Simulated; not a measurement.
Reactions of `[AlH2][O]C[SiH3]`.

Gas-phase electronic energies from the program, PBE0-D4/def2-TZVP geometries. CCSD(T)/CBS is the MP2 limit (def2-TZVPP, def2-QZVPP) plus CCSD(T) − MP2 in def2-TZVPP, frozen cores. This one scheme is used for every species. Functionals use def2-TZVPP. For Br, Ge outer-core shells are correlated without core-valence functions, which leaves a few kJ/mol of doubt a bond. Scalar relativity is left out up to krypton. One conformer a species, not always the lowest.

```csv
reaction,CCSD(T)/CBS(def2) (kJ/mol)
`[AlH2][O]C[SiH3]` + `O[SiH](Br)O[SiH3]` → `[SiH3]O[SiH](Br)O[SiH3]` + `C[O][AlH2]`,-123
`[AlH2][O]C[SiH3]` + `OC[SiH2]O` → `OC[SiH](O)[SiH3]` + `C[O][AlH2]`,-12
`[AlH2][O]C[SiH3]` + `F[SiH2]P` → `F[SiH2]P[SiH3]` + `C[O][AlH2]`,-46
`[AlH2][O]C[SiH3]` + `NC(O)O` → `NC(O)O[SiH3]` + `C[O][AlH2]`,-100
`[AlH2][O]C[SiH3]` + `CS[SiH2]O` → `CS[SiH2]O[SiH3]` + `C[O][AlH2]`,-122
`[AlH2][O]C[SiH3]` + `[O]1[AlH][SiH2]1` → `[SiH3][Al]1[O][SiH2]1` + `C[O][AlH2]`,-33
`[AlH2][O]C[SiH3]` + `O[SiH2]O` → `O[SiH2]OC[SiH3]` + `[OH][AlH2]`,?
`[AlH2][O]C[SiH3]` + `[SH][GeH3]` → `[SiH3][CH2][GeH2][SH]` + `[OH][AlH2]`,?
```

(1) Fill in the missing values. (Best estimate.)

Largest T1 diagnostic: 0.016, for `[SiH3][Al]1[O][SiH2]1`.

Results:

(1) Computed: `[AlH2][O]C[SiH3]` + `O[SiH2]O` → `O[SiH2]OC[SiH3]` + `[OH][AlH2]`: +3.1 kJ/mol; `[AlH2][O]C[SiH3]` + `[SH][GeH3]` → `[SiH3][CH2][GeH2][SH]` + `[OH][AlH2]`: -120.1 kJ/mol.

Wall times of runs on species here (5 to 13 atoms): PBE0-D4/def2-TZVPP single point (19 runs), 0.7 to 6 s each on 2 to 4 threads, plus one NVIDIA H100 GPU for one of the runs; CCSD(T)/def2-TZVPP single point (19 runs), 2.9 s to 9.7 min each on 2 to 4 threads, plus one NVIDIA H100 GPU for one of the runs. They ran on various AMD EPYC and Arm Neoverse processors (where recorded). Some hosts and some GPUs were shared, so the times are rough. The program was a development build.
